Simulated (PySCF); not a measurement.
Structure problem from calculated spectra and properties.

Formula: C3H6O2Si.

| Item | Value |
| --- | --- |
| 13C NMR | chemical shifts (computed TMS as zero) by class: 242.0 (1 C), 210.4 (1 C), 35.3 (1 C) ppm [GIAO PBE0/pcSseg-1] |
| Polarisability | 67.1 au [CAM-B3LYP/def2-SVPD] |
| UV, strongest line | among the 8 lowest singlet transitions: S8 at 7.44 eV (167 nm, f = 0.056) [TDDFT CAM-B3LYP/def2-SVPD] |
| UV, first state | lowest singlet excitation: 3.39 eV (366 nm, f = 0.001) [TDDFT CAM-B3LYP/def2-SVPD] |
| Rotational structure | rotational constants A, B, C: 3.800, 2.458, 1.925 GHz [GFN2-xTB] |
| NMR, other nuclei | isotropic shieldings of nuclei other than C and H, by class: -543 (1 O), -365 (1 O), 422 (1 Si) ppm [GIAO PBE0/pcSseg-1] |
| Dipole | 3.37 D [CAM-B3LYP/def2-SVPD] |
| Triplet | lowest triplet excitation (Tamm–Dancoff): 2.73 eV [TDA CAM-B3LYP/def2-SVPD] |

The electronic properties come from PySCF, for the isolated species, density fitting. Levels stand in brackets. One conformer (not necessarily the lowest) at the GFN2-xTB geometry, without solvent, vibrations or thermal averaging. NMR classes are plain means over equivalent atoms (diastereotopic ones count apart unless rotation or inversion swaps them), as if these changed places fast.

Question: What is the compound? Reason from the data.

Answer: Numbering: `[O:1]=[CH:2][CH2:3][SiH2:4][CH:5]=[O:6]`. Its formula, C3H6O2Si, gives 2 degrees of unsaturation: 0 rings and 2 π bonds in the structure found. 3 carbons fall into 3 classes; from least to most shielded: carbonyl carbon [C5] (242.0 ppm), aldehyde carbon [C2] (210.4 ppm), sp3 carbon bound to silicon [C3] (35.3 ppm). The other shieldings belong to: -543 ppm, carbonyl oxygen [O6]; -365 ppm, aldehyde oxygen [O1]; 422 ppm, SiH2 silicon [Si4]. The optimised geometry has point group C1 and is an asymmetric top. Structure: `O=CC[SiH2]C=O`. Computed isomers that give other values at the same levels: `C#C[Si@H](O)OC` (13C chemical shifts (computed TMS as zero) by class: 98.0 (1 C), 89.7 (1 C), 51.1 (1 C) ppm); `C[C@H]1OC(=O)[SiH2]1` (13C chemical shifts (computed TMS as zero) by class: 178.7 (1 C), 65.0 (1 C), 22.3 (1 C) ppm); `C=C[SiH2]C(=O)O` (13C chemical shifts (computed TMS as zero) by class: 185.2 (1 C), 146.9 (1 C), 135.6 (1 C) ppm). The assignments are read from this structure; whether some other isomer fits the data as well wasn't checked.

The values belong to the conformer `[O:1]=[CH:2][CH2:3][SiH2:4][CH:5]=[O:6]`: O1–C2–C3–Si4 5°, C2–C3–Si4–C5 -56°, C3–Si4–C5–O6 -50°.

Wall time of the runs with 12 atoms in the input: PBE0/pcSseg-1 NMR shielding (4 runs), 14 to 32 s each; TDDFT CAM-B3LYP/def2-SVPD, 46 s. They ran on one thread of Arm Neoverse N1 or Arm Neoverse V1. The times give a sense of scale, and aren't a controlled comparison. The hosts were shared with other jobs, which can slow a run.
